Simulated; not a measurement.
All-electron atom: Md C in [He].

All-electron calculation, non-relativistic Kohn-Sham, PBE, spin-polarised, spherical densities, point nucleus; relativity is left out, which matters for an element this heavy. Program: a radial shooting solver on a logarithmic mesh with Libxc functionals.

Energy parts (eV):
total: -275834.30
kinetic: 275832.98
electron-nucleus: -553412.92
Hartree: 3422.66
exchange-correlation: -1677.02

Orbitals (lengths in bohr, moments of r in powers of bohr):
\begin{tabular}{lrrr}
orbital & occ. & eigenvalue (eV) & <r^4> \\ \hline
1s & 2 & -136436.0 & 2.205e-07 \\
\end{tabular}

The highest occupied level is 1s at -136436 eV. The electron density at the nucleus is 6.518e+05 e/bohr^3. Summed over all electrons, <r^2> = 0.0005933 bohr^2, which gives a Langevin (diamagnetic) susceptibility term of -0.00047 x 10^-6 cm^3/mol. For comparison, the ionisation energy in NIST's Atomic Spectra Database is 162066 eV (theoretical). In exact Kohn-Sham theory the highest level is minus the ionisation energy, but local and semilocal functionals leave it too shallow, through self-interaction and a potential that decays too fast; potentials with the right tail come closer. The density falls to 0.001 e/bohr^3 at r = 0.10 bohr. Virial ratio -V/T = 2.00000.

Time and hardware: the calculation behind this needed 0.04 s of wall time on one thread (processor not recorded).
